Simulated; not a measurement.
Reactions of H$_{4}$O$_{3}$Si, SMILES `O[SiH](O)O`.

Calculated with an electronic-structure code (gas phase, PBE0-D4/def2-TZVP geometries, no zero-point term in ΔE). CCSD(T)/CBS adds triple-zeta CCSD(T) − MP2 to the extrapolated MP2 energy (def2 sets, frozen cores). This one scheme is used for every species, atoms too. DFT in def2-TZVPP. No spin–orbit coupling; open shells (•) take unrestricted orbitals. Spin–orbit coupling would lower the free atoms: a little for F. Bonds to Ge are less sure, by a few kJ/mol each and by 10 to 20 or more in all where they break to atoms, as the def2 sets lack core-valence functions. Scalar relativity is left out up to krypton. One conformer a species, not always the lowest.

| reaction | CCSD(T)/CBS(def2) (kcal/mol) |
| --- | --- |
| `O[SiH](O)O` + `[SiH3]`• → `[O][SiH](O)O`• + SiH₄ | 32.8 |
| `O[SiH](O)O` + `[SiH3][SiH]1NCS1` → `O[SiH](O)[SiH3]` + `O[SiH]1NCS1` | 0.2 |
| `O[SiH](O)O` + F• → `[O][SiH](O)O`• + H–F | -12.4 |
| `O[SiH](O)O` + `CCO[SiH3]` → `CCO[Si](O)(O)O` + SiH₄ | ? |
| `O[SiH](O)O` + `BS[SiH3]` → `O[SiH](O)S[SiH3]` + `BO` | -0.8 |
| `O[SiH](O)O` + `CCl` → `O[SiH](O)CCl` + H₂O | ? |
| `O[SiH](O)O` + `[AlH2][O]B[SiH2][SiH3]` → `O[Si](O)(O)[O][AlH2]` + `B[SiH2][SiH3]` | -0.3 |
| `O[SiH](O)O` + `C[Si](S)(Cl)C=O` → `O=C[SiH](O)O` + `C[Si](O)(S)Cl` | 1.8 |
| `O[SiH](O)O` + `C[SiH](O)CF` → `C[SiH](O)[Si](O)(O)O` + `CF` | ? |
| `O[SiH](O)O` + `[OH][GeH2][O][SiH3]` → `[OH][GeH2][O][SiH](O)O` + `O[SiH3]` | -1.6 |

Question: Fill in the missing values. (An estimate is asked.)

Answer: The calculation gave: `O[SiH](O)O` + `CCO[SiH3]` → `CCO[Si](O)(O)O` + SiH₄: -8.4 kcal/mol; `O[SiH](O)O` + `CCl` → `O[SiH](O)CCl` + H₂O: +28.1 kcal/mol; `O[SiH](O)O` + `C[SiH](O)CF` → `C[SiH](O)[Si](O)(O)O` + `CF`: +1.1 kcal/mol.

Largest T1 diagnostic: 0.015, for `[O][SiH](O)O`•.

Wall-clock times of runs on species here (2 to 15 atoms): PBE0-D4/def2-TZVPP single point (28 runs), 0.15 to 15 s each on 2 to 4 threads, plus one NVIDIA H100 GPU for 3 of the runs; PBE0-D4/def2-TZVP vibrational analysis (19 runs), 0.8 s to 6 min each on 2 to 4 threads, plus one NVIDIA H100 GPU for one of the runs. They ran on various AMD EPYC, Arm Neoverse and Intel Xeon processors (where recorded). Some hosts and some GPUs were shared, so the times are rough. The program was a development build.
